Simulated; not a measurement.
`[CH3][Ga]([CH3])[NH2]` + `N#CB(N)O` → `[CH3][Ga]([CH3])[C]#N` + `NB(N)O`  (redistribution)

Isolated molecules relaxed with PBE0-D4/def2-TZVP; ΔE leaves out vibrations. CBS: MP2 limit from def2 TZ/QZ plus the TZ coupled-cluster correction, frozen cores. Functionals use def2-TZVPP. For Ga outer-core shells are correlated without core-valence functions, which leaves a few kJ/mol of doubt a bond. Scalar relativity is left out up to krypton. One conformer a species, not always the lowest.

```tsv
species	ωB97X-V energy (Eh)
`[CH3][Ga]([CH3])[NH2]`	-2060.50421
`N#CB(N)O`	-249.61388
`[CH3][Ga]([CH3])[C]#N`	-2097.37742
`NB(N)O`	-212.75214
```

**Question.** Work out ΔE.

**Answer.** ΔE = (-2097.37742) + (-212.75214) − (-2060.50421) − (-249.61388) = -0.01147 Eh = -0.31 eV. CCSD(T)/CBS gives -0.27 eV.

**Question.** What do rigid-rotor, harmonic-oscillator terms from PBE0-D4/def2-TZVP frequencies (298.15 K, 1 bar) make of the CCSD(T)/CBS value? (Best estimate.)

**Answer.** Computed: ΔZPE = -0.02 eV, ΔH = -0.27 eV, ΔS = 16 J/(mol·K), ΔG = -0.32 eV. Modes under 50 cm⁻¹ make the entropy rough.

Largest T1 diagnostic among the species: 0.013.

From BLYP to BHLYP (50 % exact exchange), in def2-TZVPP and without D4, ΔE moves by −0.16 eV. Leaving LDA and LC-ωPBE aside and taking each functional with its dispersion term where it has one, the values, not all of them listed here, spread over 0.16 eV, from BHLYP-D4 to BLYP-D4.

Wall-clock times of runs on species here (8 to 12 atoms): BLYP-D4/def2-TZVPP single point (4 runs), 2 to 4.2 s each on 2 to 4 threads; PBE0-D4/def2-TZVP vibrational analysis (4 runs), 83 s to 3 min each on 2 to 4 threads, plus one NVIDIA H100 GPU for one of the runs. They ran on AMD EPYC 7R13 or Arm Neoverse V1 (where recorded). Some hosts and some GPUs were shared, so the times are rough. The program was a development build.
